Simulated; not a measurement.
Relaxation of CH6BFO (10 atoms, charge 0, multiplicity 1), to a largest force component of 0.03 eV/Å in at most 50 steps.

These are results of RKS PBE/6-31G* in the program, not measurements.

```xyz
10
Properties=species:S:1:pos:R:3:forces:R:3
B 0.136 0.458 -0.407 -0.09 -0.30 -0.10
F -0.296 0.254 2.070 -0.23 -0.41 0.27
O 1.290 -0.266 -0.522 -0.03 -0.01 -0.02
H 1.102 -1.171 -0.846 0.00 0.02 0.00
C -1.295 -0.008 -0.869 0.00 -0.05 -0.07
H -1.390 -1.101 -1.005 -0.02 0.00 -0.01
H -2.073 0.317 -0.157 0.05 -0.01 -0.01
H -1.537 0.468 -1.840 -0.01 0.00 0.03
H 0.321 1.585 -0.027 0.12 0.38 0.10
H 0.098 1.039 1.737 0.21 0.40 -0.20
```

Question: Where does it end, and by what steps?

Answer: It converged. After 15 steps the energy has fallen by 0.024 eV; H7 moved furthest, 0.34 Å.

```
step  energy less start (eV)  largest force component (eV/Å)  accepted
   0                  0.0000                           0.415       yes
   1                 -0.0090                           0.268       yes
   2                 -0.0114                           0.311       yes
   3                 -0.0139                           0.220       yes
   4                 -0.0173                           0.053       yes
   5                 -0.0184                           0.226       yes
   6                  0.0006                           0.496        no
   7                 -0.0169                           0.187        no
   8                 -0.0220                           0.032       yes
   9                 -0.0223                           0.111       yes
  10                 -0.0227                           0.117       yes
  11                 -0.0224                           0.221        no
  12                 -0.0235                           0.081       yes
  13                 -0.0236                           0.147       yes
  14                 -0.0240                           0.067       yes
  15                 -0.0242                           0.015       yes
```

```xyz
10
Properties=species:S:1:pos:R:3
B 0.169 0.409 -0.441
F -0.386 0.471 2.189
O 1.297 -0.355 -0.504
H 1.093 -1.251 -0.843
C -1.271 -0.026 -0.893
H -1.341 -1.049 -1.304
H -1.944 0.037 -0.017
H -1.676 0.677 -1.645
H 0.389 1.542 -0.036
H 0.026 1.119 1.628
```

Time of the run: 40 s on 1 thread of Arm Neoverse V1, with other jobs on the host, peak memory 0.15 GiB.
